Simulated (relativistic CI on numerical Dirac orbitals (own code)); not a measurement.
## What each ingredient does to the levels of Ds64+

Base calculation: Dirac-Coulomb-Breit CI, KLI orbitals optimised for each configuration, model QED (radiative potential, 1s self-energy scaled to tabulated hydrogen-like ionisation energies), unscaled Slater integrals.

Configuration list (outside the closed core [Ar] 3d10): 4s²4p⁶4d¹⁰, 4s²4p⁶4d⁹4f, 4s²4p⁵4d¹⁰4f, 4s4p⁶4d¹⁰4f, 4s²4p⁶4d⁹5s, 4s²4p⁶4d⁹5p, 4s²4p⁶4d⁹5d, 4s²4p⁵4d¹⁰5s, 4s²4p⁶4d⁹5f, 4s²4p⁵4d¹⁰5p, 4s²4p⁶4d⁹5g, 4s²4p⁶4d⁹6s, 4s²4p⁵4d¹⁰5d, 4s²4p⁶4d⁹6p, 4s4p⁶4d¹⁰5s, 4s²4p⁵4d¹⁰5f, 4s²4p⁶4d⁹6d, 4p⁶4d¹⁰4f², 4p⁶4d⁹4f³, 4p⁵4d¹⁰4f³, 4p⁶4d⁹4f²5s, 4p⁶4d⁹4f²5p, 4p⁶4d⁹4f²5d. Double excitations out of closed p, d and f shells are left out; levels of such configurations are missing from the list, as are those of other unlisted configurations, and high levels can miss mixing partners. These lack a partner that the ground configuration has and come out too high: 4s²4p⁵4d¹⁰5s, 4s²4p⁶4d⁹5f, 4s²4p⁵4d¹⁰5p, 4s²4p⁶4d⁹5g, 4s²4p⁶4d⁹6s.

Variants: (1) valence Slater integrals scaled by 0.9; (2) QED terms removed; (3) one mean potential for all configurations. Shifts of the energy above 4s²4p⁶4d¹⁰ ¹S0, in eV, for the lowest level and the first level of each name with at least 55 % of one term (blank where a level changes its place among those of its configuration and J or its character, or is not in the variant):

| Level | Base | Δ(1) | Δ(2) | Δ(3) |
| --- | --- | --- | --- | --- |
| 4s²4p⁶4d¹⁰ ¹S0 | 0.00 | 0.00 | 0.00 | 0.00 |
| 4s²4p⁶4d⁹4f ³P°0 | 366.81 | +1.84 | +0.22 | -0.46 |
| 4s²4p⁶4d⁹4f ³P°1 | 373.64 | +1.27 | +0.22 | -0.46 |
| 4s²4p⁶4d⁹4f ³H°6 | 418.26 | +0.79 | +0.09 | -0.47 |
| 4s²4p⁶4d⁹4f ³F°4 | 427.54 | -0.08 | +0.09 | -0.47 |
| 4s²4p⁶4d⁹4f ³G°5 | 430.57 | -0.40 | +0.09 | -0.47 |
| 4s²4p⁶4d⁹4f ³H°4 | 513.56 | +0.65 | -0.02 | -0.47 |
| 4s²4p⁶4d⁹4f ³G°3 | 526.82 | -0.64 | -0.02 | -0.47 |
| 4s²4p⁶4d⁹4f ¹P°1 | 567.63 | -6.09 | -0.01 | -0.48 |
| 4s²4p⁵4d¹⁰4f ³D1 | 861.97 | +1.18 | +1.61 | -0.79 |
| 4s²4p⁵4d¹⁰4f ³G5 | 909.22 | +0.54 | +1.48 | -0.80 |
| 4s²4p⁵4d¹⁰4f ³F4 | 920.90 | -0.61 | +1.48 | -0.79 |
| 4s²4p⁵4d¹⁰4f ¹D2 | 922.25 | -0.83 | +1.48 | -0.79 |
| 4s²4p⁶4d⁹5s ³D3 | 1191.32 | +0.15 | -3.02 | -1.00 |

At this charge energies of transitions that change n are usually good to better than 1 %, and those within a shell (Δn = 0) to a few per cent.

Ionisation energy from the two ground configurations alone: base 4590.46 eV. The NIST ASD value (theoretical) is 4590 eV.

LS names give the leading component of a level, which can be under half, so a name can repeat, a term be missing and a line seem to break the LS rules.

Time and hardware: 4 timed runs behind this took 2.1 to 4.2 s of wall time each, on one thread of Arm Neoverse V1. The hosts were shared with other jobs, which can slow a run.
